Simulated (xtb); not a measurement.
Ga(F)2(OMe) (CH3F2GaO), SMILES [F][Ga]([F])[O]C. All values are semi-empirical tight-binding results from xtb (GFN2-xTB unless named), good for trends rather than for accurate numbers. Geometry optimised at GFN2-xTB. One conformer was computed; it need not be the lowest.

Optimised geometry:

```xyz
8

Ga     0.1868     0.2427     0.2334
F      1.5886     1.2277     0.5011
F     -1.1015     0.1501     1.4211
O      0.0359    -0.6926    -1.2509
C     -1.0696    -1.5249    -1.5811
H     -1.5286    -1.1345    -2.4921
H     -0.6878    -2.5336    -1.7545
H     -1.8282    -1.5656    -0.7926
```

For metal compounds this method's bond lengths and energies can be far off.

**Question.** Estimate the properties. (Estimate from the structure and the level; the computed values follow.)

**Answer.** 
The point group as xtb finds it is Cs and the orbital gap is 3.02 eV. The zero-point energy comes out as 26.5 kcal/mol and the G − E(el) at 298.15 K (modified RRHO) is 5.5 kcal/mol.

**Question.** Give the atomic charges and the Wiberg bond orders between heavy atoms. (Estimate from the structure and the level; the computed values follow.)

**Answer.** charges (e) Ga1 0.32, F2 -0.17, F3 -0.20, O4 -0.24, C5 0.03, H6 0.08, H7 0.09, H8 0.09. Bond orders Ga1–F2 1.16, Ga1–F3 1.11, Ga1–O4 1.18, O4–C5 0.96.
